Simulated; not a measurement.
Tm3+, configuration [Kr] 4d10 4f12 5p6 6p2 (not the ground configuration).

Calculated with a radial shooting solver on a logarithmic mesh with Libxc functionals: Dirac Kohn-Sham, PBE, spin-unpolarised, spherical densities, point nucleus; open shells fill j = l - 1/2 first.

Energy parts (eV):
total: -369405.95
kinetic: 409120.64
electron-nucleus: -912577.66
Hartree: 141806.03
exchange-correlation: -7754.96

Orbitals (lengths in bohr, moments of r in powers of bohr; <r^-3> diverges for s and p1/2; r(max) is where P^2 peaks):
orbital  occ.  eigenvalue (eV)   r(max)   <1/r>  <r^-3>      <r^2>
1s1/2       2        -59270.68  0.01261   79.12       -  0.0005483
2s1/2       2        -10035.97  0.07206   19.06       -   0.008454
2p1/2       2        -9567.289  0.05403   19.03       -   0.006089
2p3/2       4        -8586.991  0.06035   16.42   12820   0.007305
3s1/2       2        -2294.563   0.2035   6.981       -    0.05570
3p1/2       2        -2088.540   0.1912   6.896       -    0.05147
3p3/2       4        -1881.535   0.2043   6.228    2814    0.05827
3d3/2       4        -1530.492   0.1611   6.114   480.3    0.04577
3d5/2       6        -1485.255   0.1648   5.952   418.1    0.04765
4s1/2       2        -492.6801   0.4648   2.921       -     0.2798
4p1/2       2        -409.8375   0.4665   2.811       -     0.2916
4p3/2       4        -363.0919   0.4945   2.580   635.7     0.3290
4d3/2       4        -226.8294   0.4962   2.360   93.32     0.3689
4d5/2       6        -218.3039   0.5052   2.303   79.75     0.3834
4f5/2       6         -52.7533   0.4902   1.794   12.77     0.6524
4f7/2       6         -51.4436   0.4953   1.770   12.23     0.6721
5s1/2       0         -98.3033    1.072   1.136       -      1.557
5p1/2       2         -74.2502    1.154   1.023       -      1.882
5p3/2       4         -67.2632    1.228  0.9493   94.63      2.134
5d3/2       0         -34.7959    1.528  0.7093   8.605      3.753
5d5/2       0         -34.0216    1.558  0.6946   7.342      3.897
5f5/2       0         -12.3054    3.305  0.3276  0.3904      16.22
5f7/2       0         -12.2665    3.321  0.3266  0.3878      16.36
6p1/2       2         -23.4338    2.878  0.4153       -      10.60
6p3/2       0         -22.1638    3.027  0.3949   17.61      11.63
7p1/2       0         -11.0042    5.740  0.2279       -      37.10

The highest occupied level is 6p1/2 at -23.434 eV. The configuration is held as typed, so some empty levels lie below it. Summed over all electrons, <r^2> = 48.66 bohr^2, which gives a Langevin (diamagnetic) susceptibility term of -38.5 x 10^-6 cm^3/mol.

Cost: the calculation behind this needed 0.22 s of wall time on one thread (processor not recorded).
